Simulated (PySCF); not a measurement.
## Ionisation energy of Bh⁹²⁺ by level of theory

Bh⁹²⁺ [Ne] 3s2 3p3 [3p1/2^2 3p3/2^1, M_J = 3/2] → Bh⁹³⁺ [Ne] 3s2 3p2 [3p1/2^2, M_J = 0], as a difference of total energies. Calculation: PySCF 2.14, in an even-tempered Gaussian basis (17 s from 44 bohr⁻², ratio 2.4; 15 p from 57 bohr⁻², ratio 2.4; 4 d from 190 bohr⁻², ratio 2.6; 4 f from 280 bohr⁻², ratio 2.6); the two-component X2C-1e Hamiltonian. Correlated levels: 1s2 frozen; the 44 highest virtual spinors dropped. "Screened" scales the spin-orbit matrix elements by Boettger's factors to mimic the two-electron term; Breit and QED terms are absent.

```
                    method  ionisation energy (eV)
           GHF (spin-free)                 15112.9
          GMP2 (spin-free)                 15113.8
 GHF (screened spin-orbit)                 14511.9
GMP2 (screened spin-orbit)                 14512.9
```

Breit and QED terms and the two-electron picture change are absent.

The spin-free rows relax to the high-spin LS determinant and lack the spin-orbit shift.

The labels give the starting determinants; with spin-orbit coupling the two ends relaxed to ⟨J²⟩ = 3.75, ⟨L²⟩ = 2.80, ⟨S²⟩ = 1.58 and ⟨J²⟩ = 0.00, ⟨L²⟩ = 1.42, ⟨S²⟩ = 1.42.

For comparison: 14500 ± 400 eV (theoretical estimate listed by NIST; NIST Atomic Spectra Database, ionization energies).
